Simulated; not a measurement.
Po20+, 64 electrons, occupied as [Kr] 4d10 4f14 5s2 5p2. Calculated with a radial shooting solver on a logarithmic mesh with Libxc functionals: Dirac Kohn-Sham, LB94 model potential, spin-unpolarised, spherical densities, finite nucleus; open shells fill j = l - 1/2 first; Fermi nuclear charge, rms radius 5.5628 fm.

X-ray form factor f0, the Fourier transform of the density (f0(0) = 64):

sin(theta)/lambda (1/angstrom)  f0 (electrons)
0.05                                    63.829
0.1                                     63.323
0.15                                    62.496
0.2                                     61.372
0.25                                    59.982
0.3                                     58.365
0.4                                     54.609
0.5                                     50.436
0.6                                     46.146
0.8                                     38.064
1                                       31.344
1.25                                    25.048
1.5                                     20.709
2                                       15.794

Time and hardware: the run behind this took 0.11 s of wall time on one thread (processor not recorded).
